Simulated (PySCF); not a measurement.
Match the calculated data to a structure.

All candidates are C4H15NOSi3.

| technique | computed result |
| --- | --- |
| 13C NMR | chemical shifts (computed TMS as zero) by class: 218.8 (1 C), 31.3 (1 C), 28.3 (1 C), -2.4 (1 C) ppm [GIAO PBE0/pcSseg-1] |
| Dipole | 1.12 D [PBE0/pcSseg-1] |
| Rotational structure | rotational constants A, B, C: 1.125, 0.856, 0.747 GHz [GFN2-xTB] |
| 1H NMR | chemical shifts (computed TMS as zero) by class: 5.31 (1 H), 4.22 (3 H), 4.08 (3 H), 2.33 (3 H), 0.55 (2 H), -0.02 (3 H) ppm [GIAO PBE0/pcSseg-1] |
| NMR, other nuclei | isotropic shieldings of nuclei other than C and H, by class: 245 (1 N), -318 (1 O), 373 (1 Si), 415 (1 Si), 418 (1 Si) ppm [GIAO PBE0/pcSseg-1] |

The electronic properties come from PySCF, for the isolated species, density fitting. Levels stand in brackets. Isolated species at its GFN2-xTB geometry (one conformer only). GFN2-xTB frequencies show an imaginary mode (60i cm⁻¹), so this geometry is no minimum at that level. NMR values are class means; diastereotopic atoms form classes of their own.

Problem. Which candidate is it?
A. `CCO[SiH2]N([SiH3])[SiH]1CC1`
B. `[SiH3][SiH2]O[SiH2]N1CCCC1`
C. `CC(=O)C([SiH3])([SiH3])[Si@H](C)N`
D. `C=C[Si@@H](CC)N([SiH3])[SiH2]O`
E. `CC(C)C(=O)[SiH2]N([SiH3])[SiH3]`

Solution. C. It is `CC(=O)C([SiH3])([SiH3])[Si@H](C)N`. Numbering: `[CH3:1][C:2](=[O:3])[C:4]([SiH3:5])([SiH3:6])[Si@H:7]([CH3:8])[NH2:9]`. Its formula, C4H15NOSi3, gives 1 degree of unsaturation: 0 rings and 1 π bond in the structure found. 4 carbons fall into 4 classes; from least to most shielded: ketone carbonyl carbon [C2] (218.8 ppm), methyl carbon next to a carbonyl [C1] (31.3 ppm), sp3 carbon bound to silicon [C4] (28.3 ppm), Si-methyl carbon [C8] (-2.4 ppm). Hydrogen classes from least to most shielded: 1 H on an SiH silicon, Si7 (5.31 ppm), 3 H on an SiH3 silicon, Si5 (4.22 ppm), 3 H on an SiH3 silicon, Si6 (4.08 ppm), 3 H on a methyl carbon next to a carbonyl, C1 (2.33 ppm), 2 H on a silicon-bound nitrogen, N9 (0.55 ppm, a mean of values up to 0.5 ppm apart in this geometry), 3 H on an Si-methyl carbon, C8 (-0.02 ppm). The other shieldings belong to: 245 ppm, silicon-bound nitrogen [N9]; -318 ppm, ketone oxygen [O3]; 373 ppm, SiH silicon [Si7]; 415 ppm, SiH3 silicon [Si5]; 418 ppm, SiH3 silicon [Si6]. The optimised geometry has point group C1 and is an asymmetric top.

The others, at the same levels:
- `CCO[SiH2]N([SiH3])[SiH]1CC1` fails: it has 3 carbon classes against 4; its computed 13C shifts are 62.8 (1 C), 21.1 (1 C), -1.4 (2 C) ppm, 1H shifts are 5.15 (2 H), 4.77 (3 H), 4.22 (2 H), 4.12 (1 H), 1.39 (3 H), 0.77 (2 H), 0.37 (2 H) ppm and rotational constant A is 1.893 GHz (against 1.125 GHz).
- `CC(C)C(=O)[SiH2]N([SiH3])[SiH3]` fails: it has 3 carbon classes against 4; its computed 13C shifts are 255.3 (1 C), 51.6 (1 C), 18.4 (2 C) ppm, 1H shifts are 5.17 (2 H), 4.87 (6 H), 2.60 (1 H), 1.16 (6 H) ppm and rotational constant A is 1.943 GHz (against 1.125 GHz).
- `[SiH3][SiH2]O[SiH2]N1CCCC1` fails: it has 2 carbon classes against 4; its computed 13C shifts are 47.4 (2 C), 29.0 (2 C) ppm, 1H shifts are 5.69 (2 H), 5.06 (2 H), 3.44 (3 H), 3.06 (4 H), 1.81 (4 H) ppm and rotational constant A is 1.398 GHz (against 1.125 GHz).
- `C=C[Si@@H](CC)N([SiH3])[SiH2]O` fails: its computed 13C shifts are 151.0 (1 C), 141.5 (1 C), 12.6 (1 C), 9.2 (1 C) ppm, 1H shifts are 6.95 (1 H), 6.62 (1 H), 6.21 (1 H), 5.36 (1 H), 5.05 (1 H), 4.95 (1 H), 4.72 (3 H), 2.05 (1 H), 1.43 (1 H), 1.12 (3 H), 0.97 (1 H) ppm and rotational constant A is 1.067 GHz (against 1.125 GHz).

Each candidate is one conformer, not necessarily the lowest. The conformers computed, where there is a choice (atom-mapped SMILES and torsion angles):
- `[CH3:1][C:2](=[O:3])[C:4]([SiH3:5])([SiH3:6])[Si@H:7]([CH3:8])[NH2:9]`: C1–C2–C4–Si5 -64°, C2–C4–Si7–C8 -178°, H–N9–Si7–C4 164°, H–N9–Si7–C4 -63°
- `[CH3:1][CH2:2][O:3][SiH2:4][N:5]([SiH3:6])[SiH:7]1[CH2:8][CH2:9]1`: C1–C2–O3–Si4 59°, C2–O3–Si4–N5 172°, O3–Si4–N5–Si6 -7°, Si4–N5–Si7–C8 119°
- `[CH3:1][CH:2]([CH3:3])[C:4](=[O:5])[SiH2:6][N:7]([SiH3:8])[SiH3:9]`: C1–C2–C4–O5 -2°, C2–C4–Si6–N7 -169°, C4–Si6–N7–Si8 168°

The conformers of `[SiH3][SiH2]O[SiH2]N1CCCC1` and `C=C[Si@@H](CC)N([SiH3])[SiH2]O` aren't listed.

Time and hardware: 5 timed runs behind this (PBE0/pcSseg-1 NMR shielding; inputs of 24 atoms) took 67 s to 2.5 min of wall time each (median 2 min), on one thread of various Arm Neoverse and Intel Xeon processors. The hosts were shared with other jobs, which can slow a run.
